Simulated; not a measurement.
Ra, configuration [Rn] 7s2. Method: Dirac Kohn-Sham, BLYP, spin-unpolarised, spherical densities, finite nucleus; Fermi nuclear charge, rms radius 5.7211 fm; computed with a radial shooting solver on a logarithmic mesh with Libxc functionals.

Normalised radial functions P(r) = r R(r) (large component), r in bohr:

r,5d3/2,5d5/2,6d3/2
0.001829,0.0002,0.0001,0.0000
0.003027,0.0006,0.0003,0.0001
0.005011,0.0020,0.0011,0.0004
0.008228,0.0064,0.0042,0.0013
0.01362,0.0212,0.0158,0.0044
0.02255,0.0656,0.0538,0.0137
0.03732,0.1760,0.1549,0.0367
0.06129,0.3571,0.3330,0.0744
0.1014,0.4206,0.4215,0.0871
0.1679,-0.0426,0.0030,-0.0106
0.2758,-0.6264,-0.6048,-0.1292
0.4565,0.0146,-0.0537,0.0168
0.7556,1.1038,1.0565,0.2115
1.251,0.8293,0.8604,-0.0321
2.054,0.1857,0.2097,-0.4151
3.4,0.0097,0.0124,-0.5006
5.628,0.0001,0.0001,-0.3286
9.242,0.0000,0.0000,-0.1189
15.3,0.0000,0.0000,-0.0180

5d3/2: eigenvalue -71.774 eV, 2 radial nodes at r = 0.163, 0.454 bohr, <r> = 0.980 bohr, 90 % of the charge inside 1.44 bohr. 5d5/2: eigenvalue -66.223 eV, 2 radial nodes at r = 0.168, 0.467 bohr, <r> = 1.01 bohr, 90 % of the charge inside 1.48 bohr. 6d3/2 (empty): eigenvalue -1.292 eV, 3 radial nodes at r = 0.162, 0.442, 1.20 bohr, <r> = 4.19 bohr, 90 % of the charge inside 6.80 bohr.

Timing: the run behind this needed 0.1 s of wall time on one thread (processor not recorded).
